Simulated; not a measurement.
C2H3BN, SMILES `C[B-]C#N` (lower triplet) (charge -1, multiplicity 3). This triplet lies 0.08 eV below the relaxed singlet at the level frozen-core SC-NEVPT2@CASSCF(2e,2o)/aug-cc-pVTZ.

Cartesian coordinates (Å):
```xyz
7

C     -1.0098     0.0286    -0.0272
B      0.4320    -0.5868    -0.2382
C      1.8110    -0.1579     0.0027
N      2.9492     0.1297     0.1723
H     -1.1539     0.9691    -0.5838
H     -1.8088    -0.6445    -0.3552
H     -1.2196     0.2618     1.0294
```
Charge -1, spin multiplicity 3.

Give the natural occupations of the active orbitals, the CASSCF energy and the corrected energy for frozen-core SC-NEVPT2@CASSCF(6e,6o)/aug-cc-pVTZ // B3LYP-D3(BJ)/def2-TZVPD.


natural occupations: 1.94, 1.94, 1.00, 1.00, 0.06, 0.05
CASSCF energy: -156.6926 Ha
corrected energy: -157.2217 Ha
